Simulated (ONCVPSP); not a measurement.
# francium, ONCV: configuration errors across variants

```json
{"Element": "francium (Fr)", "Generator": "ONCVPSP 4.0.1", "Type": "optimised norm-conserving Vanderbilt (ONCV)", "Functional": "BLYP", "Relativity": "scalar-relativistic", "Frozen core": "[Xe] 4f14 5d10", "Valence charge": "9", "Reference configuration": "6s2 6p6 7s0.5 7p0.5", "Partial waves": "6s+7s: rc 2.65 bohr, ncon 4, nbas 7, qcut 4.6 1/bohr, 2 projectors; 6p+7p: rc 3.50 bohr, ncon 3, nbas 7, qcut 5 1/bohr, 3 projectors, debl 3.3 Ha; d scattering state at 0.03 Ha: rc 2.65 bohr, ncon 4, nbas 9, qcut 3.6 1/bohr, 1 projector; f scattering state at 0.16 Ha: rc 2.75 bohr, ncon 4, nbas 7, qcut 4 1/bohr, 2 projectors, debl 1.6 Ha", "Local potential": "polynomial inside 1.95 bohr (lpopt 5, dvloc0 4 Ha)", "Core correction": "none"}
```

All-electron excitation energies from the reference (eV): (1) 6s2 6p6 7s1 7p0 -0.820; (2) 6s2 6p6 7s0 7p0 3.233; (3) 6s2 6p6 7s0.5 7p0 0.708; (4) 6s2 6p6 6d0.5 7s0.5 7p0 0.163.

2 further variants failed, have other tests or another functional or relativity, and are left out.

Errors AE − PS in meV (a dash: test not solved or not reliable):

```csv
change,(1),(2),(3),(4),bound ghosts,GHOST(+) flags above zero
base,0.0,-0.2,-0.2,-1.5,none,none
d: rc 3.42,0.0,-0.2,-0.2,-1.3,none,none
"core correction Teter function fitted to the true core (icmod 2), fcfact 0.3",0.0,-0.3,-0.2,-1.5,none,none
p: nproj 2,0.0,-0.2,-0.2,-1.5,none,none
p: qcut 3.8,0.0,-0.2,-0.2,-1.5,none,none
f: rc 3.72,0.0,-0.2,-0.2,-1.5,none,none
"local potential polynomial inside 2.50 bohr (lpopt 5, dvloc0 0 Ha)",0.0,-0.2,-0.2,-1.4,none,s
"local potential polynomial inside 1.95 bohr (lpopt 5, dvloc0 2.5 Ha)",0.0,-0.2,-0.2,-1.4,none,s
```

Q: Give the same row for: all radii scaled by about 0.87 (s 2.30, p 3.02, d 2.30, f 2.38 bohr); local potential polynomial inside 1.68 bohr (lpopt 5, dvloc0 4 Ha).

A: 0.0, -0.2, -0.2, -1.4; bound ghosts: none; GHOST(+) flags above zero: s, p.

Cost: 9 timed runs behind this needed 5.9 to 6.8 s of wall time each (median 6.5 s), on one thread (processor not recorded).
